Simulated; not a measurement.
Problem. All-electron atom: Fr VIII in [Hg]. Method: Dirac Kohn-Sham, LB94 model potential, spin-unpolarised, spherical densities, finite nucleus; Fermi nuclear charge, rms radius 5.6951 fm; computed with a radial shooting solver on a logarithmic mesh with Libxc functionals. Some entries of the table are withheld. Estimate them.

orbital,occ.,eigenvalue (Ry),<r> (bohr)
1s1/2,2,-7460.759,0.01479
2s1/2,2,-1370.632,0.06139
2p1/2,2,(1),(2)
2p3/2,4,(3),(4)
3s1/2,2,-343.7406,(5)
3p1/2,2,-320.9457,0.1503
3p3/2,4,-272.1246,0.1676
3d3/2,4,-234.6318,0.1450
3d5/2,6,-224.4415,0.1502
4s1/2,2,-88.31657,0.3503
4p1/2,2,-78.18601,0.3495
4p3/2,4,-65.91385,0.3850
4d3/2,4,-49.36165,0.3847
4d5/2,6,-47.07055,0.3957
4f5/2,6,-25.44813,0.3927
4f7/2,8,-24.88016,0.3983
5s1/2,2,(6),0.7459
5p1/2,2,-19.31364,(7)
5p3/2,4,-16.59758,(8)
5d3/2,4,-11.12972,0.9965
5d5/2,6,-10.74607,1.026
6s1/2,2,-8.30042,1.585

Solution. 
(1) 2p1/2 eigenvalue (Ry): -1321.403
(2) 2p1/2 <r> (bohr): 0.04999
(3) 2p3/2 eigenvalue (Ry): -1106.023
(4) 2p3/2 <r> (bohr): 0.05956
(5) 3s1/2 <r> (bohr): 0.1596
(6) 5s1/2 eigenvalue (Ry): -23.07004
(7) 5p1/2 <r> (bohr): 0.7830
(8) 5p3/2 <r> (bohr): 0.8662

Cost: the calculation behind this took 0.26 s (wall time) on one thread (processor not recorded).
